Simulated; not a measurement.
Computed with an electronic-structure code on PBE0-D4/def2-TZVP structures; ΔE is electronic, products minus reactants. CBS: MP2 limit from def2 TZ/QZ plus the TZ coupled-cluster correction, frozen cores. This one scheme is used for every species. Functionals use def2-TZVPP. Each species was taken in one conformer, which may not be the lowest. Close contacts that the SMILES don't draw, and that count in the energies: S···B 2.11 Å in `BCS[SiH](F)Cl`.

Consider the redistribution: `BCS[SiH](F)Cl` + `O[SiH2][SiH2]F` → `O[SiH2][SiH](F)Cl` + `BCS[SiH2]F`.

```json
{"species": "`BCS[SiH](F)Cl`", "ωB97X-V energy (Eh)": "-1313.70560"}
{"species": "`O[SiH2][SiH2]F`", "ωB97X-V energy (Eh)": "-757.10246"}
{"species": "`O[SiH2][SiH](F)Cl`", "ωB97X-V energy (Eh)": "-1216.71184"}
{"species": "`BCS[SiH2]F`", "ωB97X-V energy (Eh)": "-854.09076"}
```

(1) Work out ΔE.

Largest T1 diagnostic among the species: 0.012.

Results:

(1) ΔE = (-1216.71184) + (-854.09076) − (-1313.70560) − (-757.10246) = 0.00546 Eh = +0.15 eV. CCSD(T)/CBS gives +0.21 eV.

The D4 term adds +0.07 eV with B3LYP and +0.04 eV with PBE0; it sums over pairs of atoms, weighted by their polarisabilities, and B3LYP, whose exchange is more repulsive, gets the larger term. From PBE to PBE0 (25 % exact exchange), in def2-TZVPP and without D4, ΔE moves by −0.04 eV.

B3LYP here is the variant with VWN-RPA as its local correlation; programs differ in this.

Wall-clock times of runs on species here (9 to 11 atoms): PBE0-D4/def2-TZVPP single point (4 runs), 2.7 to 6 s each on 2 to 4 threads; PBE0-D4/def2-TZVP vibrational analysis (2 runs), 2 to 4.2 min each on 4 threads. They ran on various AMD EPYC and Arm Neoverse processors (where recorded). Some hosts were shared, and the program was a development build.
